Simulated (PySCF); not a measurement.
Isomers of C3H12GeSi, one conformer each; single-point electronic energies without zero-point terms and without any empirical dispersion term.

Computed with PySCF at PBE0/pcSseg-1, non-relativistic, each on one gas-phase PBE0-D3(BJ)/def2-SVP geometry that isn't relaxed in the solvent. The solvent is an IEF-PCM continuum (cavity from Bondi-type radii × 1.2). Specific hydrogen bonds and non-electrostatic terms are outside this model. Spin–orbit coupling is left out although an atom past zinc is present.

| isomer | relative energy, gas (kcal/mol) | dipole (D) |
| --- | --- | --- |
| `C[CH2][Ge@H]([CH3])[SiH3]` | 0.0 | 0.98 |
| `CC(C)[SiH2][GeH3]` | 3.9 | 1.13 |
| `C[CH2][GeH2][CH2][SiH3]` | 5.0 | 0.71 |

**Question.** How do the relative energies look in cyclohexane (ε = 2.017)?

**Answer.** 
```
                     isomer  relative energy, solvent (kcal/mol)  E(solvent) − E(gas) (kcal/mol)  dipole in solvent (D)
`C[CH2][Ge@H]([CH3])[SiH3]`                                  0.0                            -0.4                   1.09
        `CC(C)[SiH2][GeH3]`                                  4.0                            -0.3                   1.25
  `C[CH2][GeH2][CH2][SiH3]`                                  5.0                            -0.4                   0.79
```

The order is unchanged. Conformers: `[CH3:1][CH2:2][Ge@H:3]([CH3:4])[SiH3:5]` with C1–C2–Ge3–C4 63°; `[CH3:1][CH:2]([CH3:3])[SiH2:4][GeH3:5]` with C1–C2–Si4–Ge5 -63°; `[CH3:1][CH2:2][GeH2:3][CH2:4][SiH3:5]` with C1–C2–Ge3–C4 -56°, C2–Ge3–C4–Si5 -58°. The gains span 0.1 kcal/mol, the gas-phase energies 5.0 kcal/mol.

Cost: 6 timed runs behind this (PBE0/pcSseg-1 NMR shielding; inputs of 17 atoms) took 19 to 80 s of wall time each (median 32 s), on one thread (processor not recorded).
